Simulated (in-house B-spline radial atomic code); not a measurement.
# Pa III (Pa2+): [Rn] 5f2 6d1

Computed with a radial B-spline atomic code at the basis-set limit: Dirac-Kohn-Sham B97-1, spherical fractional occupations, Fermi nucleus of rms radius 5.69952 fm.

Z_r = [3n² - l(l+1)]/(2<r>); Z_e = n√(-2ε); the last column is Slater's effective charge. Values are occupation-weighted means over j. An effective charge above Z reflects the relativistic contraction of the inner shells.

```csv
shell,electrons,ε (eV),<r> (bohr),Z_r,Z_e,Slater
1s,2,-112800,0.01388,108.06,91.05,90.70
2s,2,-21032,0.0575,104.35,78.63,86.85
2p,6,-17866,0.05334,93.73,72.47,86.85
3s,2,-5316.2,0.1496,90.22,59.30,79.75
3p,6,-4416.2,0.1527,81.84,54.05,79.75
3d,10,-3484.9,0.1403,74.85,48.01,69.85
4s,2,-1362.9,0.3258,73.67,40.03,63.25
4p,6,-1063.2,0.3483,66.03,35.36,63.25
4d,10,-717.6,0.3642,57.65,29.05,51.85
4f,14,-368.17,0.3626,49.65,20.81,40.45
5s,2,-313.49,0.6837,54.85,24.00,33.35
5p,6,-219.53,0.7647,47.73,20.08,33.35
5d,10,-109.05,0.9083,37.98,14.16,19.85
6s,2,-60.867,1.516,35.63,12.69,11.55
6p,6,-37.46,1.836,28.87,9.96,11.55
5f,2,-13.71,1.582,19.91,5.02,12.65
6d,1,-13.306,2.855,17.87,5.93,3.00
```

The least bound orbital is 6d5/2 at -13.08 eV, and it is also the most diffuse (<r> = 2.897 bohr).

Spin-orbit splittings of the orbital energies (j = l + 1/2 above j = l - 1/2 when positive): 2p 3625 eV, 3p 834.5 eV, 3d 170.1 eV, 4p 217.1 eV, 4d 40.12 eV, 4f 10.32 eV, 5p 50.6 eV, 5d 7.511 eV, 6p 8.496 eV, 5f 0.6761 eV, 6d 0.5741 eV.

For the 1s electron the small component carries 12.4 % of the norm, the zero-frequency Breit interaction raises the level by 491.9 eV, self-energy by 335.1 eV, and vacuum polarisation lowers it by 82.28 eV.

Caution: exact exchange at fractional occupations of open shells leaves self-interaction of up to several eV.

Time and hardware: the run behind this took 5.9 s of wall time on one thread (processor not recorded).
